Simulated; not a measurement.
Numerical settings for neutral californium, [Rn] 5f10 7s2. Method: scalar-relativistic Kohn-Sham, PBE, spin-polarised, spherical densities, point nucleus; open shells are filled with parallel spins first (spin-orbit coupling, left out, can overturn this in heavy ions); computed with a radial shooting solver on a logarithmic mesh with Libxc functionals. The defaults (mesh step 0.008 in ln r, mesh end at 40 bohr or more with all orbitals vanishing there, Anderson mixing 0.5 over 9 steps, residual threshold near 1e-9 with the energy settled to 1e-9 hartree or 1e-11 of itself, here a cap of 70 iterations) give E = -32945.828 hartree and 5f at -2.810 eV in 16 iterations. Run on one thread of a shared host, so times are rough (Arm Neoverse N1): 0.54 s of CPU time, 0.54 s wall, 16 iterations on 2728 mesh points. Changes against that run (0 stands for a change within the tolerance of the run):

| setting | iterations | converged | E (mhartree) | e(5f) (meV) | CPU (s) |
|---|---|---|---|---|---|
| mesh step in ln r 0.08 | 2 | no | diverged | - | 0.04 |
| mesh step in ln r 0.2 | 4 | no | diverged | - | 0.02 |
| mesh step in ln r 0.05 | 16 | yes | +0.682 | -0.0819 | 0.12 |
| mesh end (bohr) 1 | 14 | level above zero | +5.08e+05 | +5.52e+05 | 0.39 |
| mesh end (bohr) 20 | 16 | yes | 0 | +0.0119 | 0.51 |
| residual threshold 0.01 | 11 | yes | 0 | +0.189 | 0.43 |
| residual threshold 0.1 | 11 | yes | 0 | +0.189 | 0.43 |
| mixing 0.05 | 29 | no | diverged | - | 1.4 |
| linear mixing, mixing 0.05 | 70 | no | -68.4 | -106 | 2.2 |
| linear mixing, mixing 0.2 | 70 | no | 0 | 0 | 1.9 |
| mixing history 2 | 28 | yes | 0 | 0 | 0.83 |
| iteration cap 3 | 3 | no | -469 | -2.71e+03 | 0.15 |

Settled on a wrong energy, with an occupied level pushed above zero by the early mesh end: mesh end (bohr) 1 (+508 hartree). Apart from these: no run marked as converged misses the energy by more than 1 mhartree. A mesh that ends early acts as a hard wall.
